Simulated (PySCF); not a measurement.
Species: C8H7F2 (charge +1).
Bonds: F1–C2, C2–F3, C2–C4, C4–C5, C5–C6 (aromatic), C6–C7 (aromatic), C7–C8 (aromatic), C8–C9 (aromatic), C9–C10 (aromatic), C5–C10 (aromatic). Hydrogens: H11 on C2; H12 on C4; H13 on C6; H14 on C7; H15 on C8; H16 on C9; H17 on C10.

NICS = −σ at a ghost point: NICS(0) at the centroid of the ring atoms, NICS(1) 1 Å to either side along the normal of their mean plane, zz for the tensor component along that normal. Level: GIAO PBE0/pcSseg-1 (PySCF, non-relativistic, gas phase) on the GFN2-xTB geometry, one conformer.

Ring bond lengths (Å), with Mayer bond orders in brackets: C5–C6 1.439 (1.17), C6–C7 1.370 (1.55), C7–C8 1.401 (1.34), C8–C9 1.401 (1.34), C9–C10 1.369 (1.55), C10–C5 1.441 (1.13).

What do the NICS probes read (ppm)?

```
              ring                                              type  NICS(0)  NICS(1), two faces  NICS(1)zz, two faces  rms pucker (Å)  centre to ring atoms, mean (Å)
C5–C6–C7–C8–C9–C10  6-membered carbocycle; formal bonds all aromatic     -1.2         -6.7 / -6.7         -14.3 / -14.0            0.01                            1.40
```

What can be read from them?

- C5–C6–C7–C8–C9–C10: mean NICS(1)zz -14.2 ppm, shielded. NICS(0) lies 6 ppm above the mean NICS(1).

How equal are the bonds by HOMA? Use HOMA with the parameters of Krygowski (1993).

- C5–C6–C7–C8–C9–C10: HOMA 0.73 = 1 − EN − GEO, with mean bond length 1.403 Å, EN = α(Ropt − mean)² = 0.060 and GEO = α × variance = 0.214.

At the first NICS(1) probe listed for ring C5–C6–C7–C8–C9–C10, 1 Å off the ring, how large is the induced field along the normal in 14.1 T applied along it?

NICSzz × B0 = -14.3 ppm × 14.1 T = -202 μT, against the applied field.

How shielded are the nuclei of the rings and their hydrogens (means over atoms taken as equivalent)?

```json
{"atoms": "C5", "environment": "substituted aromatic carbon", "σ isotropic (ppm)": "44.7"}
{"atoms": "C6 (×2)", "environment": "aromatic CH carbon", "σ isotropic (ppm)": "24.0"}
{"atoms": "C7 (×2)", "environment": "aromatic CH carbon", "σ isotropic (ppm)": "44.7"}
{"atoms": "C8", "environment": "aromatic CH carbon", "σ isotropic (ppm)": "8.8"}
{"atoms": "H13 (×2)", "environment": "aromatic hydrogen", "σ isotropic (ppm)": "22.51"}
{"atoms": "H14 (×2)", "environment": "aromatic hydrogen", "σ isotropic (ppm)": "23.04"}
{"atoms": "H15", "environment": "aromatic hydrogen", "σ isotropic (ppm)": "22.19"}
```

The values belong to the conformer `[F:1][CH:2]([F:3])[CH+:4][c:5]1[cH:6][cH:7][cH:8][cH:9][cH:10]1`: F1–C2–C4–C5 -26°, C2–C4–C5–C6 1°.

The PBE0/pcSseg-1 NMR shielding run behind this (17 atoms in its input) took 81 s (wall time) on one thread of Intel Xeon at 2.7 GHz, with a peak memory of 0.98 GiB. The machine was shared, so the time is rough.
